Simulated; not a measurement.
`C#CC(=O)[SiH3]` + `BN=CO` → `B/N=C(/O)[SiH3]` + `C#CC=O` at 400 K and 1 bar (formal exchange of groups at the Si–C bond).

Computed with an electronic-structure code on PBE0-D4/def2-TZVP structures; ΔE is electronic, products minus reactants. CBS: MP2 limit from def2 TZ/QZ plus the TZ coupled-cluster correction, frozen cores. Each species was taken in one conformer, which may not be the lowest.

```tsv
species	CCSD(T)/CBS energy (Eh)	H − E (kJ/mol)	S (J/(mol·K))
`C#CC(=O)[SiH3]`	-480.70818	168.4	370.7
`BN=CO`	-195.12883	174.3	310.6
`B/N=C(/O)[SiH3]`	-485.40570	223.1	383.0
`C#CC=O`	-190.43458	118.8	293.7
```

H − E and S are ideal-gas, rigid-rotor, harmonic terms from PBE0-D4/def2-TZVP, for one conformer and one mirror image of each species. 1 Eh = 2625.50 kJ/mol, R = 8.31446 J/(mol·K).

Question: By hand: ΔE, ΔH, ΔS and ΔG.

Answer: ΔE = (-485.40570) + (-190.43458) − (-480.70818) − (-195.12883) = -0.00327 Eh = -8.6 kJ/mol. Δ(H − E) = 223.1 + 118.8 − 168.4 − 174.3 = -0.8, so ΔH = -9.4 kJ/mol. ΔS = 383.0 + 293.7 − 370.7 − 310.6 = -4.6 J/(mol·K). ΔG = -9.4 − 400 × (-4.6)/1000 = -7.6 kJ/mol.

Question: By hand: the equilibrium constant, and the temperature at which ΔG would vanish if ΔH and ΔS stayed fixed.

Answer: log₁₀ K = −ΔG/(RT ln 10) = 1.0. ΔG = 0 at ΔH/ΔS = 2043 K, though so small a ΔH makes that figure unsure.

The number of gas molecules stays the same, so ΔS is small and ΔH decides. A doubt of 5 kJ/mol in ΔE shifts log₁₀ K by 0.7 here. Other conformers and mirror images would add mixing entropy, several J/(mol·K) or more a flexible species. Modes under 60 cm⁻¹, often nearly free rotors, make the harmonic entropy too high. These are equilibria of isolated gas molecules and say nothing of rates. Largest T1 diagnostic: 0.016 (customary marks: 0.02 for closed shells, 0.045 for open ones).

Wall-clock times of runs on species here (6 to 11 atoms): PBE0-D4/def2-TZVP relaxation (4 runs), 33 to 68 s each; PBE0-D4/def2-TZVP vibrational analysis (4 runs), 69 s to 3 min each. They ran on 2 to 4 threads of various AMD EPYC and Arm Neoverse processors. The hosts were shared with other jobs. The program was a development build.
